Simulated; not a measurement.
Reaction (redistribution): `[F][GaH][SH]` + `BNB(C)N` → `B[NH][GaH][F]` + `CB(N)S`

Computed with an electronic-structure code on PBE0-D4/def2-TZVP structures; ΔE is electronic, products minus reactants. CCSD(T)/CBS adds triple-zeta CCSD(T) − MP2 to the extrapolated MP2 energy (def2 sets, frozen cores). DFT in def2-TZVPP. For Ga outer-core shells are correlated without core-valence functions, which leaves a few kJ/mol of doubt a bond. Scalar relativity is left out up to krypton. One conformer a species, not always the lowest.

```
        species  r2SCAN energy (Eh)
 `[F][GaH][SH]`         -2424.14976
      `BNB(C)N`          -202.20390
`B[NH][GaH][F]`         -2106.76836
       `CB(N)S`          -519.55946
```

Problem. Work out ΔE.

Solution. ΔE = (-2106.76836) + (-519.55946) − (-2424.14976) − (-202.20390) = 0.02584 Eh = +67.8 kJ/mol. CCSD(T)/CBS gives +63.2 kJ/mol.

Largest T1 diagnostic among the species: 0.014.

In def2-TZVPP, CCSD(T) changes the Hartree–Fock value by −10.9 kJ/mol (the triples alone add −1.3 kJ/mol) and MP2 changes it by −14.2 kJ/mol. Leaving LDA and LC-ωPBE aside and taking each functional with its dispersion term where it has one, the values, not all of them listed here, spread over 7.1 kJ/mol, from revPBE-D4 to BHLYP-D4. LDA lies +4.6 kJ/mol from PBE without D4. From BLYP to BHLYP (50 % exact exchange), in def2-TZVPP and without D4, ΔE moves by +4.5 kJ/mol.

Wall times of runs on species here (5 to 13 atoms): revPBE-D4/def2-TZVPP single point (4 runs), 1.7 to 3.1 s each; PBE0-D4/def2-TZVPP single point (4 runs), 2.9 to 4.5 s each; PBE0-D4/def2-TZVP relaxation (4 runs), 20 to 42 s each; PBE0-D4/def2-TZVP vibrational analysis (4 runs), 77 s to 2.9 min each. They ran on 2 to 4 threads of Arm Neoverse V1 (where recorded). Some hosts were shared, so the times are rough. The program was a development build.
